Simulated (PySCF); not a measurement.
C2HCl3, triplet, geometry from GFN2-xTB (a higher spin typed on purpose: for a closed-shell molecule this is an excited state). Base run: MP2/6-31G run with PySCF.

PySCF was given this input:
```python
from pyscf import gto, scf, mp

mol = gto.Mole()
mol.atom = '''
    Cl    2.091411    0.254491    0.599493
    C     1.017478   -0.428148   -0.551466
    C    -0.382331   -0.265043   -0.443384
    Cl   -1.121957    1.233019   -0.876281
    Cl   -1.281500   -1.185332    0.706920
    H     1.493902   -0.977863   -1.343147
'''
mol.basis = '6-31g'
mol.charge = 0
mol.spin = 2
mol.verbose = 4
mol.build()

mf = scf.UHF(mol)
mf.kernel()

pt = mp.MP2(mf)
pt.kernel()
print('E(MP2) = %.10f' % pt.e_tot)
```

Each row names what was changed in the base input (with any setting that the change needs).

| change | ΔE vs base (kcal/mol) | SCF-reference <S^2> | SCF cycles | SCF-reference dipole (D) |
|---|---|---|---|---|
| base | 0.000 | 2.017 | 13 | 1.79 |
| charge = 1; multiplicity = 4 | 269.1 | 3.768 | 16 | - |
| charge = -1; multiplicity = 2 | -3.79 | 0.765 | 13 | - |
| charge = 2; multiplicity = 3 | 579.2 | 2.017 | 17 | - |
| charge = 0; multiplicity = 1 | 52.17 | 0.000 | 12 | 3.37 |
| charge = 0; multiplicity = 7 | 363.1 | 12.024 | 20 | 2.03 |
| charge = 1; multiplicity = 2 | 191.7 | 0.771 | 15 | - |
| charge = 0; multiplicity = 5 | 186.8 | 6.033 | 20 | 1.62 |

Open shells are given as the SCF converged; they aren't shown to be the lowest states, and a large step between rows can be another state.

All states are at the same geometry, so the differences are vertical. Another spin state of an ion may lie lower. Anions depend strongly on diffuse functions, and one that lies above the neutral species isn't bound at this level. A row whose <S^2> is well above S(S+1) is a mixture of spin states.
